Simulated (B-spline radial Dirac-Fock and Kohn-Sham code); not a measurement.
Core and valence levels of O⁺

System: oxygen as O⁺ in the configuration [He] 2s2 2p3, inside a Watson sphere of charge -1 and radius 2 Å (a model of the Madelung potential; inside it an electron's potential energy is raised by 7.2 eV); nuclear rms radius 2.6991 fm (A = 16).

The computed values come from a radial B-spline solver: relaxed Dirac-Fock hole states (ΔSCF) with Breit and QED corrections and a finite nucleus. Electron correlation is not included. Energies are counted from the vacuum level.

All terms are in eV, carry their sign (relaxation lowers the binding energy) and add up to the binding energy; ⟨r⟩ is the mean radius of the orbital in the initial state.

| subshell | −ε (Koopmans) | relaxation | Gaunt | retardation | self-energy | vacuum polarisation | binding energy | ⟨r⟩ (bohr) |
| --- | --- | --- | --- | --- | --- | --- | --- | --- |
| K | 575.1 | -13.92 | -0.17 | 0.00 | -0.06 | 0.00 | 561.0 | 0.198 |
| L1 | 42.29 | -1.58 | 0.00 | 0.00 | 0.00 | 0.00 | 40.70 | 1.086 |
| L2,3 | 26.65 | -1.62 | 0.00 | 0.00 | 0.00 | 0.00 | 25.03 | 1.097 |

For the deepest level, K (1s), the Breit terms make up -0.029 % of the binding energy, QED -0.010 % and orbital relaxation -2.481 %.
